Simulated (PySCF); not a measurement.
Isomers of CH6Si3. Isolated molecules, 0 K electronic values unless said otherwise. One relaxed conformer stands for each flexible species; it need not be the lowest. Strings in code marks are SMILES.

The HOMO from two functionals at the same geometries (PBE0-D3(BJ)/def2-TZVP), both in PySCF: PBE-D3(BJ)/def2-TZVP and ωB97X-D3(BJ)/def2-TZVP. 

```json
[
 {"species": "`C1=[SiH][SiH2][SiH2]1`", "PBE-D3(BJ)/def2-TZVP (eV)": "-5.97", "ωB97X-D3(BJ)/def2-TZVP (eV)": "-9.07"},
 {"species": "`C=[Si]1[SiH2][SiH2]1`", "PBE-D3(BJ)/def2-TZVP (eV)": "-5.82", "ωB97X-D3(BJ)/def2-TZVP (eV)": "-8.89"},
 {"species": "`C[SiH]1[SiH]=[SiH]1`", "PBE-D3(BJ)/def2-TZVP (eV)": "-5.21", "ωB97X-D3(BJ)/def2-TZVP (eV)": "-8.03"},
 {"species": "`C[Si]1=[SiH][SiH2]1`", "PBE-D3(BJ)/def2-TZVP (eV)": "-5.03", "ωB97X-D3(BJ)/def2-TZVP (eV)": "-7.88"},
 {"species": "`C1([SiH2][SiH2]1)=[SiH2]`", "PBE-D3(BJ)/def2-TZVP (eV)": "-5.70", "ωB97X-D3(BJ)/def2-TZVP (eV)": "-8.83"},
 {"species": "`C([SiH]=[SiH2])=[SiH2]` (Si–C–Si–Si torsion 48°)", "PBE-D3(BJ)/def2-TZVP (eV)": "-4.77", "ωB97X-D3(BJ)/def2-TZVP (eV)": "-7.36"}
]
```

Over these rows, drawn at random from the members with no instability flagged (it was tested for open shells, ions and some series alone), PBE minus ωB97X-D3(BJ): mean +2.93 eV, from +2.59 eV to +3.13 eV.
